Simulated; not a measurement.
The numbers below are computed, except where a source is named.
The scandium ion Sc3+, 18 electrons, occupied as [He] 2s2 2p4 3s2 3p6 4f2 (not the ground configuration). Level of theory: scalar-relativistic Kohn-Sham, LDA (Slater exchange, Perdew-Zunger correlation), spin-polarised, spherical densities, point nucleus; open shells are filled with parallel spins first (a radial shooting solver on a logarithmic mesh with Libxc functionals).

Radial electron density D(r) = 4 pi r^2 rho(r):

r (bohr),D(r) (e/bohr),spin D(r)
0.006176,2.426,-0.0000206
0.007075,3.056,0.0000860
0.008106,3.830,0.000297
0.009287,4.768,0.000688
0.01064,5.895,0.00139
0.01219,7.227,0.00260
0.01397,8.778,0.00466
0.016,10.55,0.00811
0.01833,12.52,0.0138
0.021,14.65,0.0230
0.02406,16.87,0.0379
0.02757,19.08,0.0614
0.03158,21.14,0.0981
0.03618,22.87,0.155
0.04146,24.12,0.240
0.0475,24.71,0.366
0.05441,24.54,0.549
0.06234,23.60,0.808
0.07142,22.03,1.16
0.08183,20.10,1.63
0.09375,18.21,2.23
0.1074,16.83,2.96
0.1231,16.33,3.79
0.141,16.86,4.66
0.1615,18.26,5.49
0.1851,20.02,6.15
0.212,21.36,6.50
0.2429,21.53,6.45
0.2783,20.08,5.96
0.3188,17.11,5.08
0.3653,13.34,3.97
0.4185,9.847,2.81
0.4794,7.659,1.81
0.5493,7.214,1.06
0.6293,8.153,0.569
0.721,9.501,0.281
0.826,10.19,0.122
0.9464,9.611,0.0405
1.084,7.859,0.0148
1.242,5.548,0.0364
1.423,3.392,0.0971
1.63,1.842,0.186
1.868,0.9828,0.293
2.14,0.6434,0.410
2.452,0.5862,0.523
2.809,0.6234,0.610
3.218,0.6426,0.641
3.687,0.5931,0.593
4.224,0.4728,0.473
4.84,0.3169,0.317
5.545,0.1738,0.174
6.353,0.07576,0.0758
7.278,0.02547,0.0255
8.338,0.006395,0.00640
9.553,0.001159,0.00116
10.95,0.0001457,0.000146

D(r) has 4 maxima, at r = 0.0494, 0.232, 0.833, 3.14 bohr, and minima at 0.123, 0.532, 2.39 bohr, inside which lie 2.21, 8.27, 16.34 electrons.

Timing: the calculation behind this took 0.15 s of wall time on one thread (processor not recorded).
